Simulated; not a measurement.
Kinetic energies: the exact non-interacting value of the Kohn-Sham orbitals and orbital-free approximations, in hartree. Species: P4+ [Ne] 3s1; Cs27+ [Ar] 3d10; C3+ [He] 2s1; Li [He] 2s1; Cd+ [Kr] 4d10 5s1. Calculated with a radial shooting solver on a logarithmic mesh with Libxc functionals: non-relativistic Kohn-Sham, r2SCAN, spin-polarised, spherical densities, point nucleus; meta-GGA in the generalised Kohn-Sham scheme. Every spin shell is full or empty, so the densities are truly spherical. Functionals are evaluated on that one density, not self-consistently.

functional        P4+    Cs27+      C3+       Li      Cd+
exact         336.783  7195.64  34.7240  7.43996  5465.04
Thomas-Fermi   311.98   6821.7   31.304   6.6897   5173.2
TF + vW        523.92   9890.3   64.150   13.935   7476.0
TF + vW/5      354.36   7435.4   37.873   8.1388   5633.8
LC94           337.71   7214.3   34.883   7.4770   5469.9
Perdew 92      335.57   7163.3   34.961   7.4963   5429.6
Thakkar        337.10   7169.0   34.956   7.4963   5435.7
Pearson        331.47   7137.7   33.383   7.1481   5415.2
LKT            445.41   8647.0   54.195   11.751   6532.0

Cost: 5 timed runs behind this took 0.13 to 0.32 s of wall time each (median 0.19 s), on one thread (processor not recorded).
